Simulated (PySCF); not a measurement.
**C₅H₄O₂: calculation and literature**

Cartesian coordinates in Å; atom numbers follow the order of the lines, from 1:
```xyz
11

O    -2.7197    0.9626    0.3111
C    -2.0534   -0.0222    0.1071
C    -0.6091   -0.0468    0.0217
C     0.3268    0.9600    0.1428
C     1.5822    0.3526   -0.0289
C     1.3281   -0.9746   -0.2427
O     0.0208   -1.2245   -0.2145
H    -2.5106   -1.0202   -0.0343
H     0.1145    1.9923    0.3310
H     2.5409    0.8276    0.0012
H     1.9848   -1.8042   -0.4205
```

PySCF 2.14 calculation with geometry: GFN2-xTB and GIAO PBE0/pcSseg-1 shieldings; single conformer, gas phase, non-relativistic.

Reference values: estimated from measurements, as parent shift plus tabulated substituent increment (solution, not stated per compound (mostly CDCl3 or CCl4); Pretsch, Buehlmann, Badertscher, Structure Determination of Organic Compounds, 4th ed. (2009)).
```json
{"atoms": "H11", "quantity": "δ 1H", "reference": "7.73", "computed": "7.69", "computed, scaled": "7.35"}
{"atoms": "H9", "quantity": "δ 1H", "reference": "7.30", "computed": "7.74", "computed, scaled": "7.39"}
{"atoms": "H10", "quantity": "δ 1H", "reference": "6.63", "computed": "6.91", "computed, scaled": "6.61"}
```

Reference values: measured (liquid, neat, 295 K; 17O NMR survey of organic solvents and oxofluorinated compounds, PMC5915748).
| atoms | quantity | reference | computed | computed, scaled |
| --- | --- | --- | --- | --- |
| O1 | δ 17O vs D2O (external) | 530.7 | – | 542.0 |
| O7 | δ 17O vs D2O (external) | 238.1 | – | 241.2 |

Computed shifts are σ(ref) − σ with the named reference compound (TMS for H and C) calculated as an isolated molecule at the same level. The measured values may be among those fitted. Expected solution values come from regression of measured δ (H and C: mostly CDCl3, vs TMS) on computed σ: 1H (scatter 0.17 ppm rms, 0.18 ppm with the 4 outliers that the fit left out); 17O (scatter 10.7 ppm rms, 12.2 ppm with the 3 outliers that the fit left out vs liquid water, solution or neat liquid). A few per cent of atoms miss by over 2 rms, more outside the fitted compound classes.

How far are the unscaled 1H shifts from the references?

## Answers

Mean signed difference +0.23 ppm, mean absolute 0.25 ppm over 3 comparisons; the largest is +0.44 ppm at H9 (hydrogen on an aromatic CH).

Run time: the PBE0/pcSseg-1 NMR shielding run behind this (11 atoms in its input) took 11 s on one thread (processor not recorded).
